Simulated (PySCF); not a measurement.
W(NMe3)(CO)5: computed shieldings and shifts

W(NMe3)(CO)5, C8H9NO5W.

Cartesian coordinates in Å; atom numbers follow the order of the lines, from 1:
```xyz
24

W    -0.0261    0.0128   -1.3533
N     0.0031   -0.0046    1.0482
C     0.3199    1.3321    1.5662
C    -1.3048   -0.4197    1.5716
C     1.0204   -0.9470    1.5329
H     0.3670    1.3240    2.6717
H    -0.4501    2.0472    1.2506
H     1.2892    1.6642    1.1710
H    -2.0755    0.2971    1.2613
H    -1.5674   -1.4096    1.1757
H    -1.2879   -0.4677    2.6769
H     0.8016   -1.9586    1.1685
H     2.0120   -0.6530    1.1667
H     1.0400   -0.9637    2.6389
C    -0.0096   -0.0161   -3.3418
O     0.0040   -0.0371   -4.4941
C     2.0291    0.0825   -1.3978
O     3.1736    0.1299   -1.4715
C    -2.0808   -0.0212   -1.4492
O    -3.2230   -0.0312   -1.5584
C    -0.0882    2.0661   -1.4649
O    -0.1307    3.2066   -1.5832
C     0.0069   -2.0439   -1.3813
O     0.0196   -3.1898   -1.4448
```

GIAO calculations in PySCF 2.14.0 with density-fitted response routines on the PBE0-D3(BJ)/def2-SVP structure: isolated species, scalar relativity only through the core potential, equivalent atoms averaged; basis pcSseg-1 (def2-TZVP on W).

(1) Give the isotropic shieldings (ppm) with KT2, PBE0.

(2) And the chemical shifts, against references computed in the same way?

(3) Which part of the shielding of O16 depends on the functional?

## Answers

(1) 
| atoms | environment | KT2 | PBE0 |
| --- | --- | --- | --- |
| O16 | oxygen bonded to C | -74.0 | -87.0 |
| O18/O20/O22/O24 | oxygen bonded to C | -50.6 | -69.2 |
| N2 | nitrogen bonded to 3 C, W | 214.1 | 227.7 |
| C15 | carbon bonded to O, W | -16.6 | -38.6 |
| C17/C19/C21/C23 | carbon bonded to O, W | -5.9 | -27.5 |
| C3/C4/C5 | carbon bonded to N, 3 H | 121.9 | 125.1 |
| H6/H7/H8/H9/H10/H11/H12/H13/H14 | hydrogen on a carbon bonded to N | 28.56 | 28.78 |
| HOMO–LUMO gap (eV) | – | 2.69 | 4.25 |

(2) 
```tsv
atoms	nucleus, reference	KT2	PBE0
O16	¹⁷O, H2O	404.6	421.6
O18/O20/O22/O24	¹⁷O, H2O	381.2	403.8
N2	¹⁵N, NH3	50.2	37.9
C15	¹³C, TMS	199.8	223.0
C17/C19/C21/C23	¹³C, TMS	189.2	211.9
C3/C4/C5	¹³C, TMS	61.3	59.3
H6/H7/H8/H9/H10/H11/H12/H13/H14	¹H, TMS	2.62	2.49
```

(3) Diamagnetic: KT2 401, PBE0 399 ppm; paramagnetic: KT2 -475, PBE0 -486 ppm. The diamagnetic part, set mainly by inner electrons, hardly moves; the paramagnetic part goes with low-lying magnetically allowed excitations and carries the spread.

W is described by an effective core potential, so it has no shielding of its own here; spin–orbit effects on the atoms bonded to it, which can be large, are absent, and the values of these neighbours are rough. Unscaled 17O shifts of doubly bonded oxygen tend to come out too high, by tens of ppm or more. Experimental scales use liquid or dissolved standards, which lie at an offset from isolated NH3 (liquid NH3: subtract about 20 ppm) and H2O (liquid H2O: subtract about 36 ppm).

Wall-clock times with 24 atoms in the input: PBE0/pcSseg-1 W:def2-TZVP NMR shielding, 2.4 min; KT2/pcSseg-1 W:def2-TZVP NMR shielding, 2.9 min. They ran on 2 threads of Intel Xeon Platinum 8259CL. This isn't a like-for-like benchmark. The hosts were shared, so the times are rough.
